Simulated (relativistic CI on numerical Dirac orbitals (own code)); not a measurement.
# Calculated levels, Am LXXXVII

Computed by Dirac-Coulomb-Breit CI, separate exchange-only KLI orbitals for each configuration, model QED (radiative potential, 1s self-energy scaled to tabulated hydrogen-like ionisation energies), unscaled Slater integrals (own radial code, finite nucleus).

CI space (outside the closed core 1s2): 2s2 2p5, 2s 2p6, 2s2 2p4 3s, 2s2 2p4 3p, 2p6 3s, 2s2 2p4 3d, 2p6 3p, 2p6 3d, 2s 2p5 3s, 2s 2p5 3p, 2s 2p5 3d, 2s2 2p4 4s, 2s2 2p4 4p, 2s2 2p4 4d, 2s2 2p4 4f, 2s2 2p3 3s2. Levels of other configurations are missing.

| No. | Configuration | Term | J | E (Ry) | % | Next component (%) | Landé g | jj configuration (%) |
| --- | --- | --- | --- | --- | --- | --- | --- | --- |
| 41 | 2s 2p5 3p | 2D | 3/2 | 1429.24 | 59 | 20 4D | 0.956 | 2s 2p3/2^3 3p1/2 (100) |
| 42 | 2s2 2p4 3p | 4D° | 5/2 | 1470.21 | 54 | 32 4P° | 1.385 | 2p1/2 2p3/2^3 3p3/2 (100) |
| 43 | 2s2 2p4 3p | 2P° | 1/2 | 1470.62 | 38 | 28 4P° | 1.518 | 2p1/2 2p3/2^3 3p3/2 (100) |
| 44 | 2s2 2p4 3p | 2D° | 3/2 | 1470.78 | 54 | 22 4P° | 1.140 | 2p1/2 2p3/2^3 3p3/2 (100) |
| 45 | 2s2 2p4 3p | 2F° | 7/2 | 1471.25 | 67 | 33 4D° | 1.187 | 2p1/2 2p3/2^3 3p3/2 (100) |
| 46 | 2s2 2p4 3p | 2P° | 3/2 | 1472.16 | 37 | 29 4S° | 1.340 | 2p1/2 2p3/2^3 3p3/2 (100) |
| 47 | 2s2 2p4 3p | 2D° | 5/2 | 1472.63 | 69 | 14 2F° | 1.154 | 2p1/2 2p3/2^3 3p3/2 (100) |
| 48 | 2s2 2p4 3p | 2P° | 1/2 | 1478.56 | 87 | 8 4D° | 0.575 | 2p1/2 2p3/2^3 3p3/2 (100) |
| 49 | 2s2 2p4 4s | 4P | 5/2 | 1480.38 | 67 | 33 2D | 1.417 | 2p3/2^2 4s (100) |
| 50 | 2s2 2p4 4s | 2P | 3/2 | 1480.80 | 56 | 33 2D | 1.135 | 2p3/2^2 4s (100) |
| 51 | 2s2 2p4 3d | 4D | 1/2 | 1484.47 | 81 | 16 2P | 0.155 | 2p1/2 2p3/2^3 3d3/2 (100) |
| 52 | 2s2 2p4 3d | 4F | 3/2 | 1485.49 | 38 | 29 4D | 0.865 | 2p1/2 2p3/2^3 3d3/2 (100) |
| 53 | 2s2 2p4 3d | 4F | 5/2 | 1485.78 | 57 | 22 2F | 0.992 | 2p1/2 2p3/2^3 3d3/2 (100) |
| 54 | 2s2 2p4 3d | 2G | 7/2 | 1485.93 | 60 | 24 2F | 0.958 | 2p1/2 2p3/2^3 3d3/2 (100) |
| 55 | 2s2 2p4 4p | 2D° | 5/2 | 1486.64 | 37 | 26 4D° | 1.151 | 2p3/2^2 4p1/2 (100) |
| 56 | 2s2 2p4 4p | 4P° | 3/2 | 1486.69 | 30 | 26 2P° | 1.403 | 2p3/2^2 4p1/2 (100) |
| 57 | 2s2 2p4 4s | 2S | 1/2 | 1487.15 | 53 | 18 4P | 1.921 | 2p3/2^2 4s (80) |
| 58 | 2s2 2p4 3d | 2F | 5/2 | 1487.96 | 48 | 31 2D | 1.032 | 2p1/2 2p3/2^3 3d3/2 (100) |
| 59 | 2s2 2p4 3d | 2P | 1/2 | 1487.98 | 29 | 28 4P | 1.716 | 2p1/2 2p3/2^3 3d3/2 (80) |
| 60 | 2s2 2p4 3d | 2D | 3/2 | 1488.53 | 36 | 32 2P | 1.158 | 2p1/2 2p3/2^3 3d3/2 (99) |
| 61 | 2s2 2p4 4p | 2P° | 1/2 | 1493.40 | 74 | 19 4D° | 0.646 | 2p3/2^2 4p1/2 (100) |
| 62 | 2s2 2p4 3d | 4D | 7/2 | 1505.56 | 45 | 39 4F | 1.280 | 2p1/2 2p3/2^3 3d5/2 (99) |
| 63 | 2s2 2p4 3d | 2G | 9/2 | 1506.90 | 67 | 33 4F | 1.141 | 2p1/2 2p3/2^3 3d5/2 (100) |
| 64 | 2s2 2p4 3d | 2P | 3/2 | 1506.93 | 47 | 21 4P | 1.290 | 2p1/2 2p3/2^3 3d5/2 (99) |
| 65 | 2s2 2p4 3d | 2F | 5/2 | 1506.99 | 46 | 25 4P | 1.126 | 2p1/2 2p3/2^3 3d5/2 (100) |
| 66 | 2s2 2p4 3d | 2D | 5/2 | 1508.03 | 58 | 25 4P | 1.227 | 2p1/2 2p3/2^3 3d5/2 (99) |
| 67 | 2s2 2p4 3d | 2F | 7/2 | 1508.58 | 73 | 14 4F | 1.118 | 2p1/2 2p3/2^3 3d5/2 (100) |
| 68 | 2s2 2p4 3d | 2D | 3/2 | 1510.86 | 62 | 23 2P | 0.911 | 2p1/2 2p3/2^3 3d5/2 (99) |
| 69 | 2s2 2p4 3d | 2P | 1/2 | 1511.28 | 59 | 36 2S | 1.217 | 2p1/2 2p3/2^3 3d5/2 (99) |
| 70 | 2s 2p5 3p | 4D | 7/2 | 1516.18 | 99 | 1 2s2 2p4 3d 4D | 1.378 | 2s 2p3/2^3 3p3/2 (99) |

Energies count from the lowest computed level; ° marks odd parity. Filled j subshells are mostly left out of the jj labels.

The mean weight of the leading LS term, summed over parents, in these 30 levels is 56 %, and that of the leading jj configuration (from the same eigenvectors) 98 %, so the LS labels are nominal.

At this charge energies of transitions that change n are usually good to better than 1 %, and those within a shell (Δn = 0) to a few per cent.

LS names give the leading component of a level, which can be under half, so a name can repeat, a term be missing and a line seem to break the LS rules.

Run time: the run behind this took 0.66 s on one thread (processor not recorded).
